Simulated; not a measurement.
One change: `C[Si](F)(Cl)C#N` becomes `C[Si](F)(Cl)N=C=O`.

PBE0-D4/def2-TZVP geometries, multiplicity 1. Each molecule was computed in one conformer, which needn't be the lowest.

| property | `C[Si](F)(Cl)C#N` |
| --- | --- |
| HOMO–LUMO gap (B3LYP/def2-TZVPP) / eV | 8.32 |
| ideal-gas entropy at 298 K and 1 bar (rigid rotor, harmonic PBE0-D4/def2-TZVP) / J/(mol·K) | 364 |
| HOMO–LUMO gap (PBE0/def2-TZVPP) / eV | 8.79 |
| HOMO energy (PBE/def2-TZVPP) / eV | -8.34 |
| size of the dipole moment (B3LYP/def2-TZVPP) / D | 3.59 |
| size of the dipole moment (PBE/def2-TZVPP) / D | 3.54 |

Q: Give the same properties after the change, and the shifts. (Best estimate.)

A: the program gave:
| property | `C[Si](F)(Cl)N=C=O` | shift |
| --- | --- | --- |
| HOMO–LUMO gap (B3LYP/def2-TZVPP) / eV | 8.79 | 0.47 |
| ideal-gas entropy at 298 K and 1 bar (rigid rotor, harmonic PBE0-D4/def2-TZVP) / J/(mol·K) | 399 | 35 |
| HOMO–LUMO gap (PBE0/def2-TZVPP) / eV | 9.29 | 0.50 |
| HOMO energy (PBE/def2-TZVPP) / eV | -7.73 | 0.61 |
| size of the dipole moment (B3LYP/def2-TZVPP) / D | 2.41 | -1.18 |
| size of the dipole moment (PBE/def2-TZVPP) / D | 2.34 | -1.20 |

With PBE0 the HOMO rises by 0.65 eV and the LUMO rises by 1.15 eV, so the gap widens by about 0.50 eV. PBE moves the HOMO by 0.61 eV and ωB97M-V by 0.70 eV. The zero-point energy changes by 15.2 kJ/mol with +3 modes. Dipoles are sizes alone; their direction can turn. Modes under 60 cm⁻¹, often nearly free rotors, make the harmonic entropy too high.

B3LYP here is the variant with VWN-RPA as its local correlation; programs differ in this.

Positive LUMOs are unbound, so they and the gaps depend on the basis.

Wall times of runs on species here (9 to 10 atoms): PBE0-D4/def2-TZVPP single point (2 runs), 5.5 to 6 s each on 2 threads, plus one NVIDIA H100 GPU for one of the runs; PBE0-D4/def2-TZVP vibrational analysis (2 runs), 1.8 to 2.5 min each on one NVIDIA H100 GPU, with 2 threads. The processor was AMD EPYC 7R13. The hosts and some GPUs were shared, so the times are rough. The program was a development build.
